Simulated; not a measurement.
Ideal-gas functions of FGaH$_{4}$SeSi (`F[SiH]([GaH2])[SeH]`) at 800 K and 1 bar, from a frequency run at PBE0-D4/def2-TZVP.

Molar mass 199.8 g/mol, point group C1 (symmetry number 1), electronic degeneracy 1, moments of inertia 183.69, 501.463, 649.154 u Å². Harmonic wavenumbers (cm⁻¹, unscaled): 33, 136, 157, 191, 262, 320, 399, 422, 558, 596, 727, 787, 818, 876, 1961, 1976, 2221, 2428.

Use S(trans) = R[1.5 ln M + 2.5 ln T − 1.1517]; rotational temperatures θ = 24.2544 K / I; S(rot) = R[ln(√π/σ · √(T³/θAθBθC)) + 1.5]; for each mode x = 1.438777 ν̃/T, S = R[x/(eˣ − 1) − ln(1 − e⁻ˣ)] and H = RT x/(eˣ − 1); 1 cm⁻¹ = 0.0119627 kJ/mol; R = 8.31446 J/(mol·K).

Q: By hand: the entropy, in J/(mol·K).

A: Translation 195.4. Rotation: θ = 0.132, 0.0484, 0.0374 K, giving 135.3. Vibration, mode by mode: 31.80, 20.04, 18.86, 17.24, 14.65, 13.02, 11.25, 10.80, 8.63, 8.12, 6.65, 6.09, 5.82, 5.34, 1.14, 1.11, 0.78, 0.57, in all 181.9. Electronic 0.0. Sum 512.6 J/(mol·K).

Q: By hand: H − E and G − E in kJ/mol, counted from the electronic energy.

A: Zero-point energy ½ × 14868 × 0.0119627 = 88.9; thermal vibration 64.5; translation, rotation and pV give 4 RT = 26.6. H − E = 180.0 kJ/mol, and G − E = 180.0 − 800 × 512.6/1000 = -230.1 kJ/mol.

Vibration gives 35 % of the entropy, 51.8 J/(mol·K) of it from the modes under 150 cm⁻¹: soft modes count most, and the harmonic formula is weakest for them. The sum counts one conformer and one mirror image; others add a mixing term.

Wall-clock times of runs on this molecule (8 atoms): PBE0-D4/def2-TZVP relaxation, 70 s; PBE0-D4/def2-TZVP vibrational analysis, 2 min. They ran on 4 threads of Arm Neoverse V2. The hosts were shared, so the times are rough. The program was a development build.
